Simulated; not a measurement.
A set of 12 reactions (redistribution), with CCSD(T)/CBS values in kJ/mol:

```json
{"reaction": "`ClBCCl` + `[OH][In]([F])[Br]` → `FB(Cl)CCl` + `[OH][InH][Br]`", "ΔE": "-90.5"}
{"reaction": "`[Br][Zn][Br]` + `BCOCO` → `OC[O][Zn][Br]` + `BCBr`", "ΔE": "46.3"}
{"reaction": "`FC[SiH2][ZnH]` + `C[SiH2]N[SiH2]F` → `FC[SiH2][SiH2]F` + `C[SiH2][NH][ZnH]`", "ΔE": "72.5"}
{"reaction": "`N[SiH](O)BO` + `[OH][Sc]([Cl])[Cl]` → `N[SiH](Cl)BO` + `[OH][Sc]([OH])[Cl]`", "ΔE": "26.8"}
{"reaction": "`[OH][AlH][SiH2][SeH]` + `BN=C` → `[OH][AlH][SiH3]` + `C=NB[SeH]`", "ΔE": "7.9"}
{"reaction": "`O=C[Se][GeH3]` + `O=C(S)[NH][GeH3]` → `O=C[Se]C(=O)S` + `[GeH3][NH][GeH3]`", "ΔE": "127.6"}
{"reaction": "`O=C=[N][GeH]([F])[Cl]` + `C=[N][GaH][CH3]` → `C=[N][GeH]([F])[Cl]` + `[CH3][GaH][N]=C=O`", "ΔE": "-37.3"}
{"reaction": "`[SiH3][SiH2][GeH2][SiH2][GeH3]` + `[F][GeH]([AlH2])[SiH3]` → `[SiH3][SiH2][SiH2][GeH2][SiH2][GeH3]` + `[F][GeH2][AlH2]`", "ΔE": "9.2"}
{"reaction": "`C#C[SiH](Cl)Cl` + `C=[C](Cl)[AlH][F]` → `C#C[Si](Cl)(Cl)Cl` + `C=[CH][AlH][F]`", "ΔE": "-146.8"}
{"reaction": "`N[SiH2][GeH2][NH2]` + `CS[SiH2]O` → `CS[SiH2][SiH2]N` + `[NH2][GeH2][OH]`", "ΔE": "72.7"}
{"reaction": "`CSB[SiH3]` + `[CH3][GeH]([SH])[Cl]` → `[CH3][GeH]([SiH3])[SH]` + `CSBCl`", "ΔE": "-22.4"}
{"reaction": "`C=[CH][SnH2][Br]` + `B[SiH2]F` → `C=[CH][SnH2][F]` + `B[SiH2]Br`", "ΔE": "87.7"}
```

Gas-phase electronic energies from the program, PBE0-D4/def2-TZVP geometries. CBS: MP2 limit from def2 TZ/QZ plus the TZ coupled-cluster correction, frozen cores. Functionals use def2-TZVPP. Elements past krypton have def2 core potentials. For Br, Ga, Ge, In, Sc, Se, Sn outer-core shells are correlated without core-valence functions, which leaves a few kJ/mol of doubt a bond. Scalar relativity is left out up to krypton. Each species was taken in one conformer, which may not be the lowest. Close contacts that the SMILES don't draw, and that count in the energies: Zn···O 2.23 Å in `OC[O][Zn][Br]`; Br···B 2.32 Å in `BCBr`.

Give the mean, mean absolute and largest difference (level minus CCSD(T)/CBS, kJ/mol) for: PBE0-D4, ωB97X-V, ωB97M-V, B2PLYP, r2SCAN, PBE0, MP2/def2-TZVPP, SCS-MP2/def2-TZVPP, CCSD/def2-TZVPP, CCSD(T)/def2-TZVPP, SCS-MP2/def2-QZVPP, HF/CBS(def2), MP2/CBS(def2), CCSD/CBS(def2). (An estimate is asked.)

The calculation gave: 
| level | mean | mean absolute | largest |
| --- | --- | --- | --- |
| PBE0-D4 | 0.1 | 4.2 | 10.8 |
| ωB97X-V | 0.9 | 3.9 | 12.4 |
| ωB97M-V | 1.5 | 4.1 | -10.6 |
| B2PLYP | 1.5 | 3.0 | 5.7 |
| r2SCAN | 0.3 | 2.9 | -6.8 |
| PBE0 | 1.2 | 4.2 | 11.9 |
| MP2/def2-TZVPP | -2.2 | 2.9 | -10.9 |
| SCS-MP2/def2-TZVPP | -0.9 | 2.0 | -5.1 |
| CCSD/def2-TZVPP | 0.2 | 2.7 | -10.1 |
| CCSD(T)/def2-TZVPP | -1.2 | 2.6 | -7.9 |
| SCS-MP2/def2-QZVPP | -0.3 | 1.3 | -4.0 |
| HF/CBS(def2) | 9.3 | 12.9 | 47.6 |
| MP2/CBS(def2) | -1.0 | 2.3 | -5.9 |
| CCSD/CBS(def2) | 1.4 | 2.3 | 9.0 |

The largest T1 diagnostic in the set is 0.017, for `O=C[Se]C(=O)S` (customary mark 0.02).

CCSD(T)/CBS is a level of theory with its own doubt, and the functionals carry their triple-zeta basis error, so these figures describe this set and don't rank the functionals.

Wall-clock times of runs on species here (3 to 20 atoms): PBE0-D4/def2-TZVPP single point (48 runs), 0.75 to 8.1 s each on 2 to 6 threads, plus one NVIDIA H100 GPU for 3 of the runs; wB97X-V/def2-TZVPP single point (48 runs), 1.9 to 18 s each on 2 to 6 threads, plus one NVIDIA H100 GPU for 3 of the runs; wB97M-V/def2-TZVPP single point (48 runs), 2.5 to 27 s each on 2 to 6 threads, plus one NVIDIA H100 GPU for 3 of the runs; MP2/def2-QZVPP single point (44 runs), 3.2 to 52 s each on 2 to 6 threads, plus one NVIDIA H100 GPU for 4 of the runs; PBE0-D4/def2-TZVP vibrational analysis (36 runs), 22 s to 4.8 min each on 2 to 4 threads, plus one NVIDIA H100 GPU for one of the runs; CCSD(T)/def2-TZVPP single point (44 runs), 2.6 s to 8.9 min each on 2 to 6 threads, plus one NVIDIA H100 GPU for 4 of the runs. They ran on various AMD EPYC, Arm Neoverse and Intel Xeon processors (where recorded). Some hosts and some GPUs were shared, and the program was a development build.
